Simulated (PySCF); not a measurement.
BH6P, neutral, multiplicity 1. Atoms are numbered in the order given.

```xyz
8

B      0.0000     0.0000     1.3790
H     -1.0142     0.5855     1.6651
H      0.0000    -1.1711     1.6651
H      1.0142     0.5855     1.6651
P      0.0000     0.0000    -0.5507
H     -1.0758    -0.6211    -1.2100
H      1.0758    -0.6211    -1.2100
H      0.0000     1.2422    -1.2100
```
Charge 0, spin multiplicity 1.

Geometry: B3LYP-D3(BJ)/def2-TZVP. The isomer is the one that the SMILES or the coordinates give; other isomers of the formula were not compared.

Calculation: PBE/pcSseg-2 (PySCF).

GIAO shieldings, no solvent; atoms alike by connectivity are averaged. δ = σ(ref) − σ: ¹¹B against BF3 (σ = 83.1 ppm); ¹H against TMS (σ = 31.47 ppm); ³¹P against PH3 (σ = 572.3 ppm), references at their B3LYP-D3(BJ)/def2-TZVP geometries, non-relativistic.

Task: Estimate the chemical shifts. (An estimate is asked for; the answer gives what the named calculation found.)

Result: 
```tsv
nucleus	atoms	count	δ (ppm)
¹¹B	B1	1	-65.5
¹H	H6, H7, H8	3	4.43
¹H	H2, H3, H4	3	1.08
³¹P	P5	1	140.3
```
